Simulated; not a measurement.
Neutral berkelium inside a hard spherical wall (all orbitals vanish at R), configuration held at [Rn] 5f9 7s2 and not refilled when levels cross. Method: scalar-relativistic Kohn-Sham, LDA (Slater exchange, VWN5 correlation), spin-polarised, spherical densities, finite nucleus; open shells are filled with parallel spins first (spin-orbit coupling, left out, can overturn this in heavy ions); Fermi nuclear charge, rms radius 5.82 fm (estimated from 0.836 A^(1/3) + 0.57 fm); computed with a radial shooting solver on a logarithmic mesh with Libxc functionals. Eigenvalues in eV for spin up, with the zero of energy where the potential of the charges vanishes at infinity; a dash marks a level that is unbound or too diffuse for the functional's potential to be trusted. A positive occupied level is held by the wall or, in an anion where self-interaction has pushed it up, behind a barrier. The pressure on the wall is -dE/dV.

R (bohr)  E (hartree)  kinetic (hartree)    e(6s)    e(6p)   e(5f)   e(7s)  e(6d, empty)  e(7p, empty)  pressure (GPa)
free      -32032.7626          38508.899  -55.561  -24.709  -4.799  -4.245        -1.289        -0.988               0
15        -32032.7626          38508.899  -55.560  -24.708  -4.798  -4.244        -1.287        -0.969        0.000101
10        -32032.7608          38508.918  -55.446  -24.595  -4.685  -4.149        -1.159        -0.606          0.0423
8         -32032.7494          38509.005  -55.039  -24.196  -4.285  -3.760        -0.730         0.332           0.476
6         -32032.6671          38509.453  -53.604  -22.822  -2.861  -1.925         0.890         3.934            6.24
4         -32031.8804          38513.002  -47.916  -17.563   3.067   9.736         8.486        22.987             167
3.5       -32031.0045          38516.857  -43.854  -13.623   7.549  20.153        14.454        38.154             492
3         -32028.9080          38525.728  -36.505   -5.846  15.922  41.480        26.096        66.960            1680
2.5       -32023.2627          38547.943  -21.784   11.536  32.527  89.031        51.471        126.65            6890
2         -32005.6021          38611.846   14.328   57.647  68.529  206.90        115.65        265.88           36400
1.5       -31935.1560          38849.122   140.71   218.14  165.13  555.86        316.15        657.73          292000

Timing: 11 timed runs behind this needed 0.28 to 0.36 s of wall time each (median 0.3 s), on one thread (processor not recorded).
